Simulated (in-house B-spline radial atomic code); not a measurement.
**RPA and G0W0 on SCAN: the radon ion Rn⁸⁺**

Configuration [Xe] 4f14 5d10, mean-field start SCAN. Computed with a B-spline radial code for spherical atoms: all electrons, scalar-relativistic (spin-free one-electron X2C), finite nucleus, each spin shell either full or empty, empty states to l = 9 with an (l + 1/2)⁻⁴ tail; G0W0 by contour deformation at full frequency.

Without the two-electron picture change, the correlation of inner shells comes somewhat too large for so heavy an element.

Command:
```bash
python run_gw.py task.json out
```
Settings (radii: box in bohr, nucleus in fm):
```
Z                        86
electrons                78
configuration            [Xe] 4f14 5d10
hamiltonian              x2c
method                   scan,scan
lmax                     9
rms_radius               5.6915
spin_polarised           False
box_radius               7.7
intervals                65
```

Time taken, with all properties: 4 s on 1 thread of Arm Neoverse V1 (shared host).

Energies (hartree):

```csv
term,value
mean-field total,-23548.65510
Hartree-Fock functional on these orbitals,-23541.47200
direct second order,-7.9058
second-order exchange,1.9606
SOSEX correction,1.8695
```

(1) What is the RPA correlation energy, and what remains with SOSEX?

Quasi-particle levels (eV):

```json
{"level": "5d", "occupied": "yes", "mean field": "-147.21", "Σx - vxc": "-9.75", "Σc": "?", "QP weight": "?", "G0W0": "?"}
{"level": "6s", "occupied": "no", "mean field": "-110.31", "Σx - vxc": "8.47", "Σc": "-2.76", "QP weight": "0.981", "G0W0": "-104.59"}
```

G0W0 = mean field + (Σx - vxc) + Σc, with Σc (partial-wave tail included) taken at the quasi-particle energy. Only the outer levels were computed. Levels of low weight are left out.

(2) Where does G0W0 put 5d?

Answers

(1) RPA gives -7.0943 hartree (-2.47 eV per electron); RPA + SOSEX gives -5.2249, and the second-order doubles -5.9451 hartree (no singles). RPA lacks exchange-type terms and so overcorrelates at short range.

(2) At -157.40 eV, with Σc = -0.44 eV and a quasi-particle weight of 0.971. The tabulated removal energy is 154 ± 2.2 eV (NIST, tabulated theory); the calculation leaves out spin-orbit coupling, Breit and QED terms, and what these don't explain is the method's own error.
